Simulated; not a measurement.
Db2+, configuration [Rn] 5f14 6d2 7s1. Method: Dirac Kohn-Sham, PBEsol, spin-unpolarised, spherical densities, finite nucleus; open shells are shared between the two j in proportion to 2j + 1; Fermi nuclear charge, rms radius 5.96 fm (estimated from 0.836 A^(1/3) + 0.57 fm); computed with a radial shooting solver on a logarithmic mesh with Libxc functionals.

Radial electron density D(r) = 4 pi r^2 rho(r):

r (bohr)   D(r) (e/bohr)
0.0005565          24.64
0.0006531          29.93
0.0007603          35.84
0.0008922          43.09
0.001039           51.05
0.001219           60.64
0.001419           70.92
0.001665           82.95
0.001939           95.43
0.002275           109.4
0.002648           123.2
0.003108           137.6
0.003618           150.5
0.004212           162.0
0.004943           171.4
0.005754           177.0
0.006753           178.8
0.007861           176.5
0.009226           170.5
0.01074            163.0
0.0126             155.8
0.01467            152.6
0.01722            155.7
0.02004            165.8
0.02352            182.0
0.02738            198.0
0.03188            208.4
0.03741            207.9
0.04355            196.5
0.05111            180.4
0.0595             172.2
0.06982            179.1
0.08129            196.6
0.09539            209.9
0.111              202.4
0.1303             174.1
0.1517             147.7
0.1766             141.3
0.2073             153.9
0.2413             160.2
0.2831             140.3
0.3296             103.8
0.3868             72.11
0.4503             61.09
0.5285             61.02
0.6152             58.52
0.722              49.14
0.8405             37.93
0.9863             27.79
1.148              20.27
1.337              14.14
1.569              9.003
1.826              5.499
2.143              3.178
2.495              1.893
2.928              1.076
3.408             0.5751
4                 0.2492
4.656            0.09016
5.464            0.02313
6.361           0.004551
7.465          0.0005469

D(r) has 5 maxima, at r = 0.00665, 0.0343, 0.0977, 0.236, 0.537 bohr, and minima at 0.0149, 0.0605, 0.170, 0.476 bohr, inside which lie 2.17, 10.70, 30.25, 63.81 electrons.

Run time: the run behind this took 0.27 s of wall time on one thread (processor not recorded).
